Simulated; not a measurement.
Reactions of `C[S][GeH3]`.

Computed with an electronic-structure code on PBE0-D4/def2-TZVP structures; ΔE is electronic, products minus reactants. CCSD(T)/CBS is the MP2 limit (def2-TZVPP, def2-QZVPP) plus CCSD(T) − MP2 in def2-TZVPP, frozen cores. This one scheme is used for every species, atoms too. Functionals use def2-TZVPP. Open shells (•) are unrestricted, without spin–orbit coupling. Spin–orbit coupling would lower the free atoms: a little for C, F, S; clearly for Ge. Elements past krypton have def2 core potentials. For Ge, Sn outer-core shells are correlated without core-valence functions, so the limit isn't a true one: a few kJ/mol of doubt a bond, and 10 to 20 or more in all where bonds break to atoms. Scalar relativity is left out up to krypton. One conformer a species, not always the lowest.

| reaction | MP2/CBS(def2) (kJ/mol) | CCSD/CBS(def2) (kJ/mol) | ωB97M-V (kJ/mol) | PBE0-D4 (kJ/mol) | CCSD(T)/CBS(def2) (kJ/mol) |
| --- | --- | --- | --- | --- | --- |
| `C[S][GeH3]` → `C[S][GeH]` + H₂ | 106 | 105 | 100 | 108 | 101 |
| `C[S][GeH3]` + F• → `C[S][GeH2]`• + H–F | -253 | -220 | -224 | -225 | -228 |
| `C[S][GeH3]` + `OC(O)=S` → `OC(=S)[O][GeH3]` + CH₃SH | 13 | 10 | 11 | 20 | 11 |
| `C[S][GeH3]` → `[CH3][GeH2][SH]` | -51 | -50 | -48 | -46 | -49 |
| `C[S][GeH3]` → C• + Ge• + 6 H• + S• | 2794 | 2768 | 2794 | 2783 | 2802 |
| `C[S][GeH3]` → `[CH3]`• + `[S][GeH3]`• | 352 | 316 | 330 | 323 | 329 |
| `C[S][GeH3]` + `COB(O)F` → `COB(F)OC` + `[SH][GeH3]` | 51 | 41 | 39 | 42 | 43 |
| `C[S][GeH3]` + `C[O][SnH]([OH])[Cl]` → `C[S][GeH2][Cl]` + `C[O][SnH2][OH]` | 28 | 27 | 22 | 22 | 28 |
| `C[S][GeH3]` + `CO[SiH2]S` → `CO[SiH2][S][GeH3]` + CH₃SH | -11 | -10 | -11 | -10 | -10 |
| `C[S][GeH3]` + `CB(O)S` → `CCB(O)S` + `[SH][GeH3]` | -1 | -5 | -4 | -3 | -3 |

Largest T1 diagnostic: 0.016, for `OC(O)=S`.

Wall-clock times of runs on species here (2 to 13 atoms): PBE0-D4/def2-TZVPP single point (21 runs), 0.05 to 7.5 s each on 2 to 4 threads, plus one NVIDIA H100 GPU for one of the runs; PBE0-D4/def2-TZVP vibrational analysis (17 runs), 0.15 s to 3.6 min each on 2 to 4 threads, plus one NVIDIA H100 GPU for one of the runs. They ran on various AMD EPYC, Arm Neoverse and Intel Xeon processors (where recorded). Some hosts and some GPUs were shared, and the program was a development build.
